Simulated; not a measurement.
(1) Predict a relaxed structure of W(CtBu)(OH)3 (C₅H₁₂O₃W), charge 0, singlet, at PBE-D4/def2-SVP.

Results:

(1) 
```xyz
21

C     0.220    0.125   -0.425
C    -0.457   -0.234    0.854
C    -1.863    0.406    0.889
C    -0.581   -1.774    0.929
C     0.389    0.283    2.040
O    -0.040   -0.524   -3.194
O     2.816   -0.186   -1.568
O     0.955    2.385   -2.184
W     1.038    0.486   -1.941
H    -1.799    1.512    0.838
H    -2.388    0.136    1.830
H    -2.478    0.057    0.036
H    -1.082   -2.077    1.873
H     0.419   -2.251    0.896
H    -1.174   -2.164    0.078
H     0.490    1.386    2.004
H     1.407   -0.155    2.018
H    -0.088    0.010    3.005
H     0.238   -0.399   -4.127
H     3.452   -0.016   -2.295
H     0.525    2.991   -1.556
```
The metal has 4 neighbours: C 1.76 Å, O 1.94 Å, O 1.94 Å, O 1.92 Å. This is one stationary point.

In the def2 sets W takes a core potential; there is no spin–orbit coupling. The restricted singlet is unstable towards broken spin symmetry in Hartree–Fock (as tested in another run); at PBE-D4/def2-SVP this wasn't settled.

Time and hardware: the PBE-D4/def2-SVP relaxation behind this (21 atoms in its input) took 47 s of wall time on 4 threads of Arm Neoverse N1. Command: `dft run in.yaml --threads 4 --pin off --events-out ev --progress --plain --max-ram 4787MiB`. The host was shared, so the time is rough. The program was a development build.
